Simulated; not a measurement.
Species: neutral flerovium. Configuration: [Rn] 5f13 6d9 7s2 7p4 (a chosen configuration; the ground configuration is not known).

All-electron calculation, scalar-relativistic Kohn-Sham, PBEsol, spin-polarised, spherical densities, point nucleus; open shells are filled with parallel spins first (spin-orbit coupling, left out, can overturn this in heavy ions). Program: a radial shooting solver on a logarithmic mesh with Libxc functionals.

Energy parts (eV):
total: -1344796.48
kinetic: 1855693.97
electron-nucleus: -3653505.37
Hartree: 471993.45
exchange-correlation: -18978.53

Orbitals (lengths in bohr, moments of r in powers of bohr; <r^-3> diverges for s and p1/2):
orbital  occ.  eigenvalue (eV)  <r^-3>   <1/r>
1s up       1        -203869.1       -   203.5
1s down     1        -203869.0       -   203.5
2s up       1        -41932.45       -   47.72
2s down     1        -41932.38       -   47.72
2p up       3        -30736.99  127200   32.16
2p down     3        -30736.90  127200   32.16
3s up       1        -11294.35       -   16.75
3s down     1        -11294.03       -   16.75
3p up       3        -8324.232   33750   12.60
3p down     3        -8323.869   33750   12.60
3d up       5        -6657.350    2865   11.29
3d down     5        -6657.028    2865   11.29
4s up       1        -3270.594       -   7.270
4s down     1        -3270.323       -   7.269
4p up       3        -2313.805    9881   5.739
4p down     3        -2313.577    9881   5.739
4d up       5        -1680.352   792.7   5.121
4d down     5        -1680.093   792.7   5.121
4f up       7        -1101.272   186.1   4.755
4f down     7        -1100.921   186.1   4.755
5s up       1        -879.9690       -   3.442
5s down     1        -879.1113       -   3.443
5p up       3        -560.3006    2877   2.755
5p down     3        -559.2902    2878   2.756
5d up       5        -327.3042   205.9   2.360
5d down     5        -326.2508   206.0   2.360
5f up       7        -114.8002   36.65   1.945
5f down     6        -113.7324   36.66   1.945
6s up       1        -179.0313       -   1.595
6s down     1        -178.0360       -   1.595
6p up       3         -89.0047   631.3   1.221
6p down     3         -88.0399   631.0   1.221
6d up       5         -25.3961   30.30  0.8903
6d down     4         -24.3985   30.42  0.8920
7s up       1         -20.9857       -  0.6385
7s down     1         -19.8112       -  0.6415
7p up       3          -5.6465   61.00  0.4092
7p down     1          -4.4186   58.83  0.4015

The highest occupied level is 7p down at -4.419 eV. Spin moment in Bohr magnetons: 4. Summed over all electrons, <r^2> = 98.94 bohr^2, which gives a Langevin (diamagnetic) susceptibility term of -78.4 x 10^-6 cm^3/mol. The density falls to 0.001 e/bohr^3 at r = 4.94 bohr.

Run time: the calculation behind this took 0.46 s (wall time) on one thread (processor not recorded).
